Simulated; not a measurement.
Species: Og. Configuration: [Rn] 5f14 6d10 7s2 7p6 (a chosen configuration; the ground configuration is not known). Method: scalar-relativistic Kohn-Sham, LDA (Slater exchange, Perdew-Wang correlation), spin-polarised, spherical densities, finite nucleus; Fermi nuclear charge, rms radius 6.14 fm (estimated from 0.836 A^(1/3) + 0.57 fm); computed with a radial shooting solver on a logarithmic mesh with Libxc functionals.

Normalised radial functions P(r) = r R(r), r in bohr:

```
   r/bohr * 6d, o 7p (the largest magnitude, 1.04, reaches the edge; | marks zero, & curves that meet)
 0.001509                             &
 0.002062                             &
 0.002839                             &
 0.003879                             *o
 0.005299                             *o
 0.007298                             *o
  0.00997                             * o
  0.01373                             |*o
  0.01876                             | &
  0.02583                             | o*
  0.03529                             |o   *
  0.04821                            o|      *
  0.06639                          o  |      *
   0.0907                          o  |   *
   0.1249                          *  |o
   0.1706                   *         |   o
    0.235                       *     | o
    0.321                         o   |      *
   0.4386                        o    |             *
    0.604                             |  *o
   0.8251            *                |        o
    1.136  *                          | o
    1.552        *         o          |
    2.138           o       *         |
    2.921             o            *  |
     3.99                    o       *|
    5.495                         o   *
    7.507                            o*
```

6d: eigenvalue -36.277 eV, 3 radial nodes at r = 0.110, 0.277, 0.634 bohr, <r> = 1.30 bohr, 90 % of the charge inside 1.89 bohr. 7p: eigenvalue -7.312 eV, 5 radial nodes at r = 0.0420, 0.119, 0.262, 0.540, 1.18 bohr, <r> = 2.69 bohr, 90 % of the charge inside 3.98 bohr.

Cost: the calculation behind this took 2.2 s on one thread (processor not recorded).
